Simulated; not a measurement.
The numbers below are computed, except where a source is named.
These are the eigenvalues of the occupied orbitals of an atom or ion with whole-number occupations (Ry). Code: a radial shooting solver on a logarithmic mesh with Libxc functionals. Model: non-relativistic Kohn-Sham, TPSS, spin-polarised, spherical densities, point nucleus; meta-GGA in the generalised Kohn-Sham scheme.

1s down: -9418.310
1s up: -9418.310
2s up: -1735.600
2s down: -1735.566
2p up: -1687.620
2p down: -1687.595
3s up: -510.3520
3s down: -510.3393
3p up: -486.4400
3p down: -486.4273
3d up: -442.0254
3d down: -442.0017
4s up: -190.0862
4s down: -190.0719
4p up: -178.5538
4p down: -178.5348
4d up: -157.0569
4d down: -157.0277
4f up: -127.1544
4f down: -127.1219
5s up: -93.19413
5s down: -93.01749
5p up: -87.96823
5p down: -87.79225
5d up: -78.46066

Which element is it, and in what charge state? The configuration may be excited. Open shells, if any, are filled with parallel spins first.

Answer. Z = 103, lawrencium, charge +34: Lr34+ in [Xe] 4f14 5d1. The list shows which subshells hold electrons but not how many an open one holds; the 1s level, -4709.2 hartree, gives Z - s = 97.0 by -(Z - s)^2/2, which with screening narrows Z to a few neighbours, and the depths of the outer levels then fix element, charge and occupations together.

The run behind this took 0.22 s on one thread (processor not recorded).
